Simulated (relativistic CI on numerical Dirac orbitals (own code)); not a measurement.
## Energy levels of Fr46+

These numbers are calculated, not measured: Dirac-Coulomb-Breit CI, separate exchange-only KLI orbitals for each configuration, model QED (radiative potential, 1s self-energy scaled to tabulated hydrogen-like ionisation energies), unscaled Slater integrals (own radial code, finite nucleus).

CI space (outside the closed core [Ar] 3d10): 4s2 4p6 4d5, 4s2 4p6 4d4 4f, 4s2 4p5 4d6, 4s 4p6 4d5 4f, 4p6 4d7, 4p5 4d8, 4s2 4p6 4d3 5s2, 4s2 4p6 4d2 4f 5s2, 4s 4p6 4d3 4f 5s2. Double excitations out of closed p, d and f shells are left out; levels of such configurations are missing from the list, as are those of other unlisted configurations, and high levels can miss mixing partners.

The lowest level is 4s2 4p6 4d5 2D_5/2, with 26 % of that term; Hund's rules for 4s2 4p6 4d5 give 6S with J = 5/2, of which the calculation keeps J, while another term leads.

| No. | Configuration | Term | J | E (cm⁻¹) | % | Next component (%) | Landé g |
| --- | --- | --- | --- | --- | --- | --- | --- |
| 1 | 4s2 4p6 4d5 | 2D | 5/2 | 0 | 26 | 24 4P | 1.270 |
| 2 | 4s2 4p6 4d5 | 6S | 5/2 | 285761 | 34 | 22 2F | 1.335 |
| 3 | 4s2 4p6 4d5 | 4G | 7/2 | 336294 | 31 | 25 2F | 1.168 |
| 4 | 4s2 4p6 4d5 | 4D | 3/2 | 343069 | 38 | 28 4P | 1.145 |
| 5 | 4s2 4p6 4d5 | 2H | 11/2 | 345371 | 45 | 31 4G | 1.100 |
| 6 | 4s2 4p6 4d5 | 2G | 9/2 | 366441 | 33 | 25 4G | 1.134 |
| 7 | 4s2 4p6 4d5 | 2D | 5/2 | 382110 | 36 | 25 4D | 1.129 |
| 8 | 4s2 4p6 4d5 | 4P | 1/2 | 397466 | 39 | 33 2S | 1.769 |
| 9 | 4s2 4p6 4d5 | 2F | 7/2 | 400231 | 40 | 35 2G | 1.068 |
| 10 | 4s2 4p6 4d5 | 2D | 3/2 | 471689 | 63 | 18 4F | 0.802 |
| 11 | 4s2 4p6 4d5 | 6S | 5/2 | 617345 | 36 | 26 2D | 1.321 |
| 12 | 4s2 4p6 4d5 | 4D | 7/2 | 656072 | 52 | 42 4G | 1.211 |
| 13 | 4s2 4p6 4d5 | 4G | 11/2 | 660811 | 50 | 49 2I | 1.093 |
| 14 | 4s2 4p6 4d5 | 4G | 9/2 | 668349 | 63 | 35 2G | 1.145 |
| 15 | 4s2 4p6 4d5 | 4D | 1/2 | 684966 | 79 | 18 2S | 0.446 |
| 16 | 4s2 4p6 4d5 | 2I | 13/2 | 685688 | 100 |  | 1.070 |
| 17 | 4s2 4p6 4d5 | 4P | 3/2 | 691907 | 53 | 35 4F | 1.165 |
| 18 | 4s2 4p6 4d5 | 2F | 5/2 | 697372 | 42 | 33 4D | 1.023 |
| 19 | 4s2 4p6 4d5 | 2H | 9/2 | 720997 | 52 | 47 4F | 1.104 |
| 20 | 4s2 4p6 4d5 | 2G | 7/2 | 732380 | 61 | 36 2F | 0.987 |
| 21 | 4s2 4p6 4d5 | 4F | 5/2 | 736689 | 65 | 26 2D | 1.052 |
| 22 | 4s2 4p6 4d5 | 2D | 3/2 | 741670 | 84 | 15 4D | 0.861 |
| 23 | 4s2 4p6 4d5 | 4P | 1/2 | 765516 | 46 | 41 2P | 1.753 |
| 24 | 4s2 4p6 4d5 | 2G | 7/2 | 767584 | 48 | 32 2F | 1.033 |
| 25 | 4s2 4p6 4d5 | 2G | 9/2 | 803344 | 80 | 10 2H | 1.105 |
| 26 | 4s2 4p6 4d5 | 2P | 3/2 | 863959 | 74 | 23 2D | 1.183 |
| 27 | 4s2 4p6 4d5 | 2D | 5/2 | 880863 | 81 | 9 2F | 1.180 |
| 28 | 4s2 4p6 4d5 | 4P | 5/2 | 993811 | 34 | 27 2F | 1.244 |
| 29 | 4s2 4p6 4d5 | 2F | 7/2 | 1033605 | 29 | 27 4F | 1.184 |
| 30 | 4s2 4p6 4d5 | 2H | 11/2 | 1043086 | 54 | 27 2I | 1.074 |
| 31 | 4s2 4p6 4d5 | 4D | 3/2 | 1044361 | 31 | 29 2D | 1.003 |
| 32 | 4s2 4p6 4d5 | 2G | 9/2 | 1070713 | 52 | 19 4F | 1.117 |
| 33 | 4s2 4p6 4d5 | 2D | 5/2 | 1090791 | 59 | 23 2F | 1.112 |
| 34 | 4s2 4p6 4d5 | 2G | 7/2 | 1103108 | 51 | 36 2F | 1.018 |
| 35 | 4s2 4p6 4d5 | 2P | 1/2 | 1132057 | 46 | 38 2S | 1.343 |
| 36 | 4s2 4p6 4d5 | 2D | 3/2 | 1199411 | 74 | 16 2P | 0.861 |
| 37 | 4s2 4p6 4d5 | 2D | 5/2 | 1405021 | 37 | 24 2F | 1.158 |
| 38 | 4s2 4p6 4d4 4f | 4G° | 5/2 | 1990247 | 27 | 20 2F° | 0.866 |
| 39 | 4s2 4p5 4d6 | 4G° | 11/2 | 1993908 | 42 | 34 6F° | 1.284 |
| 40 | 4s2 4p5 4d6 | 4D° | 7/2 | 2018071 | 31 | 19 2F° | 1.271 |
| 41 | 4s2 4p5 4d6 | 2D° | 5/2 | 2027846 | 30 | 26 4P° | 1.263 |
| 42 | 4s2 4p5 4d6 | 4F° | 9/2 | 2044440 | 40 | 22 2G° | 1.264 |
| 43 | 4s2 4p5 4d6 | 2P° | 1/2 | 2085160 | 40 | 21 2S° | 1.171 |
| 44 | 4s2 4p5 4d6 | 4D° | 7/2 | 2123790 | 32 | 19 2F° | 1.245 |
| 45 | 4s2 4p5 4d6 | 2D° | 5/2 | 2145636 | 15 | 12 4P° | 1.172 |

Energies count from the lowest computed level; ° marks odd parity.

The mean weight of the leading LS term, summed over parents, in these 45 levels is 48 %, and that of the leading jj configuration (from the same eigenvectors) 95 %, so jj coupling describes them better and the LS labels are nominal.

At this charge energies of transitions that change n are usually good to better than 1 %, and those within a shell (Δn = 0) to a few per cent.

LS names give the leading component of a level, which can be under half, so a name can repeat, a term be missing and a line seem to break the LS rules.

Time and hardware: the calculation behind this needed 1.8 s of wall time on one thread of Intel Xeon Platinum 8259CL (Skylake/Cascade Lake). The host was shared with other jobs, which can slow a run.
